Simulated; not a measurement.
Q: Name a neutral molecule of C, F, I, N, O, Zr and H with HOMO energy (ωB97M-V/def2-TZVPP) between -9.65 and -9.35 eV and zero-point energy (PBE0-D4/def2-TZVP) between 176 and 192 kJ/mol (PBE0-D4/def2-TZVP geometry).

A: `C[O][Zr]([NH2])([F])[I]` (-9.38 eV, 180.8 kJ/mol). Other molecules can fit too; these were computed, each in one conformer that needn't be the lowest.

Wall time of a run on this molecule: PBE0-D4/def2-TZVP vibrational analysis, 2.6 min. It ran on one NVIDIA H100 GPU, with 2 threads (processor not recorded). Shared GPU; development build.
